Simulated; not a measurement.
C18H18LaN3O6⁺, that is La(3-CNacac)3 with one electron fewer. Charge 1, multiplicity 2. Geometry PBE-D4/def2-SVP, that of the neutral singlet; atoms count from 1.

```xyz
46

La    0.000    0.003    0.004
O    -1.218    1.913    0.869
C    -2.272    2.588    0.641
C    -2.575    3.755    1.549
C    -3.180    2.290   -0.434
C    -4.331    3.118   -0.592
N    -5.282    3.798   -0.724
C    -2.992    1.204   -1.358
C    -4.013    0.990   -2.448
O    -2.001    0.408   -1.304
H    -2.644    4.696    0.966
H    -3.563    3.624    2.038
H    -1.785    3.845    2.316
H    -4.103    1.895   -3.084
H    -3.720    0.123   -3.067
H    -5.019    0.820   -2.013
O     0.754   -0.624    2.223
C     0.707   -1.603    3.034
C     1.395   -1.450    4.368
C     0.033   -2.838    2.737
C     0.046   -3.867    3.725
N     0.058   -4.718    4.538
C    -0.656   -3.093    1.500
C    -1.330   -4.429    1.303
O    -0.727   -2.245    0.555
H     0.671   -1.581    5.198
H     2.164   -2.238    4.505
H     1.864   -0.452    4.433
H    -2.090   -4.603    2.092
H    -1.807   -4.462    0.307
H    -0.595   -5.255    1.397
O     1.986    1.341   -0.378
C     2.966    1.432   -1.184
C     3.980    2.524   -0.944
C     3.148    0.548   -2.303
C     4.287    0.746   -3.140
N     5.225    0.908   -3.832
C     2.246   -0.524   -2.628
C     2.543   -1.390   -3.827
O     1.203   -0.786   -1.948
H     4.992    2.093   -0.802
H     4.052    3.191   -1.828
H     3.692    3.110   -0.053
H     3.537   -1.873   -3.725
H     1.759   -2.160   -3.934
H     2.596   -0.775   -4.749
```

In the def2 sets La takes a core potential; there is no spin–orbit coupling. Single mean-field runs in def2-TZVP are fitted with def2-universal-jkfit.

(1) Estimate the Mulliken populations of the heavy atoms from the PBE0/def2-TZVP orbitals of the program.

(2) Where does the spin sit?

(3) And the Mayer bond orders between heavy atoms (over 0.3)?

Results:

(1) 
```json
{"atom": "La1", "charge (e)": "1.58", "spin (α − β)": "-0.02", "d electrons": "0.92"}
{"atom": "O2", "charge (e)": "-0.47", "spin (α − β)": "0.06", "d electrons": "–"}
{"atom": "C3", "charge (e)": "0.30", "spin (α − β)": "-0.03", "d electrons": "–"}
{"atom": "C4", "charge (e)": "-0.37", "spin (α − β)": "0.00", "d electrons": "–"}
{"atom": "C5", "charge (e)": "0.04", "spin (α − β)": "0.20", "d electrons": "–"}
{"atom": "C6", "charge (e)": "-0.23", "spin (α − β)": "-0.06", "d electrons": "–"}
{"atom": "N7", "charge (e)": "0.03", "spin (α − β)": "0.14", "d electrons": "–"}
{"atom": "C8", "charge (e)": "0.30", "spin (α − β)": "-0.03", "d electrons": "–"}
{"atom": "C9", "charge (e)": "-0.37", "spin (α − β)": "0.00", "d electrons": "–"}
{"atom": "O10", "charge (e)": "-0.47", "spin (α − β)": "0.06", "d electrons": "–"}
{"atom": "O17", "charge (e)": "-0.47", "spin (α − β)": "0.06", "d electrons": "–"}
{"atom": "C18", "charge (e)": "0.30", "spin (α − β)": "-0.03", "d electrons": "–"}
{"atom": "C19", "charge (e)": "-0.37", "spin (α − β)": "0.00", "d electrons": "–"}
{"atom": "C20", "charge (e)": "0.04", "spin (α − β)": "0.20", "d electrons": "–"}
{"atom": "C21", "charge (e)": "-0.23", "spin (α − β)": "-0.06", "d electrons": "–"}
{"atom": "N22", "charge (e)": "0.03", "spin (α − β)": "0.14", "d electrons": "–"}
{"atom": "C23", "charge (e)": "0.30", "spin (α − β)": "-0.03", "d electrons": "–"}
{"atom": "C24", "charge (e)": "-0.37", "spin (α − β)": "0.00", "d electrons": "–"}
{"atom": "O25", "charge (e)": "-0.47", "spin (α − β)": "0.06", "d electrons": "–"}
{"atom": "O32", "charge (e)": "-0.47", "spin (α − β)": "0.06", "d electrons": "–"}
{"atom": "C33", "charge (e)": "0.30", "spin (α − β)": "-0.03", "d electrons": "–"}
{"atom": "C34", "charge (e)": "-0.37", "spin (α − β)": "0.00", "d electrons": "–"}
{"atom": "C35", "charge (e)": "0.04", "spin (α − β)": "0.20", "d electrons": "–"}
{"atom": "C36", "charge (e)": "-0.23", "spin (α − β)": "-0.06", "d electrons": "–"}
{"atom": "N37", "charge (e)": "0.03", "spin (α − β)": "0.14", "d electrons": "–"}
{"atom": "C38", "charge (e)": "0.30", "spin (α − β)": "-0.03", "d electrons": "–"}
{"atom": "C39", "charge (e)": "-0.37", "spin (α − β)": "0.00", "d electrons": "–"}
{"atom": "O40", "charge (e)": "-0.47", "spin (α − β)": "0.06", "d electrons": "–"}
```
Mulliken values depend strongly on the basis.

(2) Summed by element: La -0.02, O 0.34, C 0.27, N 0.41, H 0.00, of 1 unpaired in all. Largest on single atoms: C35 0.20, C20 0.20, C5 0.20.

(3) La1–O2 0.38 (2.43 Å); La1–O10 0.38 (2.43 Å); La1–O17 0.38 (2.43 Å); La1–O25 0.38 (2.43 Å); La1–O32 0.38 (2.43 Å); La1–O40 0.38 (2.43 Å); O2–C3 1.47 (1.27 Å); C3–C4 1.07 (1.51 Å); C3–C5 1.18 (1.44 Å); C5–C6 1.04 (1.43 Å); C5–C8 1.18 (1.44 Å); C6–N7 2.92 (1.18 Å); C8–C9 1.07 (1.51 Å); C8–O10 1.47 (1.27 Å); O17–C18 1.47 (1.27 Å); C18–C19 1.07 (1.51 Å); C18–C20 1.18 (1.44 Å); C20–C21 1.04 (1.43 Å); C20–C23 1.18 (1.44 Å); C21–N22 2.92 (1.18 Å); C23–C24 1.07 (1.51 Å); C23–O25 1.47 (1.27 Å); O32–C33 1.47 (1.27 Å); C33–C34 1.07 (1.51 Å); C33–C35 1.18 (1.44 Å); C35–C36 1.04 (1.43 Å); C35–C38 1.18 (1.44 Å); C36–N37 2.92 (1.18 Å); C38–C39 1.07 (1.51 Å); C38–O40 1.47 (1.27 Å).
